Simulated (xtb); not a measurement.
C$_{4}$H$_{5}$Si, charge +1, singlet, at a GFN2-xTB geometry (a state made from the parent by changing its charge); GFN2-xTB (xtb).

The xtb input:
```
$ xtb mol.xyz --gfn 2 --chrg 1 --hess --json

# file mol.xyz
10

C      0.21717987    -0.91449073    -0.59601318
C     -0.92228953    -1.40677613    -0.29209703
C     -1.35098049     0.04650264    -0.27540255
C     -0.59871483     1.03462980     0.25880565
Si     1.21657692     0.45676044     0.37111986
H     -1.56751775    -2.25784208    -0.31477728
H     -2.30619325     0.20480184    -0.76405178
H     -0.96352149     2.05258159     0.23580787
H      2.06567927     1.22453648    -0.52124723
H      1.66830616    -0.17791733     1.59683304
```

Q: Write the output that xtb gives for this input, abridged.

A: 
```
   ID    Z sym.   atoms
    1    6 C      1-4
    2   14 Si     5
    3    1 H      6-10

           -------------------------------------------------
          |                Calculation Setup                |
           -------------------------------------------------

           -------------------------------------------------
          |                 G F N 2 - x T B                 |
           -------------------------------------------------

          ...................................................
          :                      SETUP                      :
          :.................................................:
          :  # basis functions                  31          :
          :  # atomic orbitals                  30          :
          :  # shells                           16          :
          :  # electrons                        24          :
          :  max. iterations                   250          :
          :  Hamiltonian                  GFN2-xTB          :
          :  restarted?                      false          :
          :  GBSA solvation                  false          :
          :  PC potential                    false          :
          :  electronic temp.          300.0000000     K    :
          :  accuracy                    1.0000000          :
          :  -> integral cutoff          0.2500000E+02      :
          :  -> integral neglect         0.1000000E-07      :
          :  -> SCF convergence          0.1000000E-05 Eh   :
          :  -> wf. convergence          0.1000000E-03 e    :
          :  Broyden damping             0.4000000          :
          :  net charge                          1          :
          :  unpaired electrons                  0          :
          ...................................................

 iter      E             dE          RMSdq      gap      omega  full diag
   1    -12.3943967 -0.123944E+02  0.791E+00    3.09       0.0  T
   2    -12.4444252 -0.500285E-01  0.428E+00    2.89       1.0  T
   3    -12.4220618  0.223634E-01  0.300E+00    3.06       1.0  T
   4    -12.4480417 -0.259799E-01  0.142E+00    2.75       1.0  T
   5    -12.4543125 -0.627079E-02  0.717E-01    2.92       1.0  T
   6    -12.4525641  0.174839E-02  0.535E-01    2.89       1.0  T
   7    -12.4547574 -0.219330E-02  0.213E-01    2.91       1.0  T
   8    -12.4548728 -0.115393E-03  0.925E-02    2.91       1.0  T
   9    -12.4548876 -0.148052E-04  0.280E-02    2.92       1.1  T
  10    -12.4548888 -0.118508E-05  0.145E-02    2.92       2.2  T
  11    -12.4548889 -0.134280E-06  0.119E-02    2.92       2.7  T
  12    -12.4548895 -0.547881E-06  0.386E-03    2.92       8.2  T
  13    -12.4548895 -0.579813E-07  0.771E-04    2.92      41.0  T
  14    -12.4548895 -0.634401E-09  0.156E-04    2.92     202.3  T

   *** convergence criteria satisfied after 14 iterations ***

         :::::::::::::::::::::::::::::::::::::::::::::::::::::
         ::                     SUMMARY                     ::
         :::::::::::::::::::::::::::::::::::::::::::::::::::::
         :: total energy             -12.232353125551 Eh    ::
         :: gradient norm              0.000109616021 Eh/a0 ::
         :: HOMO-LUMO gap              2.917312786081 eV    ::
         ::.................................................::
         :: SCC energy               -12.454885634087 Eh    ::
         :: -> isotropic ES            0.110765893742 Eh    ::
         :: -> anisotropic ES         -0.015068869583 Eh    ::
         :: -> anisotropic XC          0.012624228388 Eh    ::
         :: -> dispersion             -0.005214396405 Eh    ::
         :: repulsion energy           0.222532508537 Eh    ::
         :: add. restraining           0.000000000000 Eh    ::
         :: total charge               1.000000000000 e     ::
         :::::::::::::::::::::::::::::::::::::::::::::::::::::

           -------------------------------------------------
[...]
  17: 46.98  18: 15.18  19: 14.04  20: 11.06  21:  8.56  22:  2.66  23: 13.07  24: 11.15
  25:  7.44  26: 25.80  27:162.38  28: 10.90  29:  6.90  30: 84.41
 Raman intensities (Ä⁴*amu⁻¹)
   1:  0.00   2:  0.00   3:  0.00   4:  0.00   5:  0.00   6:  0.00   7:  0.00   8:  0.00
   9:  0.00  10:  0.00  11:  0.00  12:  0.00  13:  0.00  14:  0.00  15:  0.00  16:  0.00
  17:  0.00  18:  0.00  19:  0.00  20:  0.00  21:  0.00  22:  0.00  23:  0.00  24:  0.00
  25:  0.00  26:  0.00  27:  0.00  28:  0.00  29:  0.00  30:  0.00
 output can be read by thermo (or use thermo option).
 writing <g98.out> molden fake output.
 recommended (thermochemical) frequency scaling factor: 1.0
           -------------------------------------------------
          |             Thermodynamic Functions             |
           -------------------------------------------------

c1  symmetry found (for desy threshold:  0.10E+00) used in thermo

          ...................................................
          :                      SETUP                      :
          :.................................................:
          :  # frequencies                          24      :
          :  # imaginary freq.                       0      :
          :  linear?                             false      :
          :  only rotor calc.                    false      :
          :  symmetry                               c1      :
          :  rotational number                       1      :
          :  scaling factor                  1.0000000      :
          :  rotor cutoff                   50.0000000 cm⁻¹ :
          :  imag. cutoff                  -20.0000000 cm⁻¹ :
          :.................................................:

    mode    ω/cm⁻¹     T·S(HO)/kcal·mol⁻¹    T·S(FR)/kcal·mol⁻¹   T·S(vib)
   ------------------------------------------------------------------------
       1    203.90    -0.62542 ( 99.64%)    -0.63994 (  0.36%)    -0.62547
       2    263.01    -0.48948 ( 99.87%)    -0.56458 (  0.13%)    -0.48958
   ------------------------------------------------------------------------

   temp. (K)  partition function   enthalpy   heat capacity  entropy
                                   cal/mol     cal/K/mol   cal/K/mol   J/K/mol
 298.15  VIB   5.51                 1998.230     16.615     10.094
         ROT  0.821E+05              888.752      2.981     25.469
         INT  0.452E+06             2886.983     19.596     35.563
         TR   0.708E+27             1481.254      4.968     39.078
         TOT                        4368.2365    24.5638    74.6414   312.2995

       T/K    H(0)-H(T)+PV         H(T)/Eh          T*S/Eh         G(T)/Eh
   ------------------------------------------------------------------------
    298.15    0.696123E-02    0.720090E-01    0.354645E-01    0.365445E-01
   ------------------------------------------------------------------------

         :::::::::::::::::::::::::::::::::::::::::::::::::::::
         ::                  THERMODYNAMIC                  ::
         :::::::::::::::::::::::::::::::::::::::::::::::::::::
         :: total free energy         -12.195808618926 Eh   ::
         ::.................................................::
         :: total energy              -12.232353125558 Eh   ::
         :: zero point energy           0.065047806307 Eh   ::
         :: G(RRHO) w/o ZPVE           -0.028503299675 Eh   ::
         :: G(RRHO) contrib.            0.036544506632 Eh   ::
         :::::::::::::::::::::::::::::::::::::::::::::::::::::

           -------------------------------------------------
          | TOTAL ENERGY              -12.232353125558 Eh   |
          | TOTAL ENTHALPY            -12.160344091214 Eh   |
          | TOTAL FREE ENERGY         -12.195808618926 Eh   |
          | GRADIENT NORM               0.000109545848 Eh/α |
          | HOMO-LUMO GAP               2.917301170808 eV   |
           -------------------------------------------------

normal termination of xtb
```
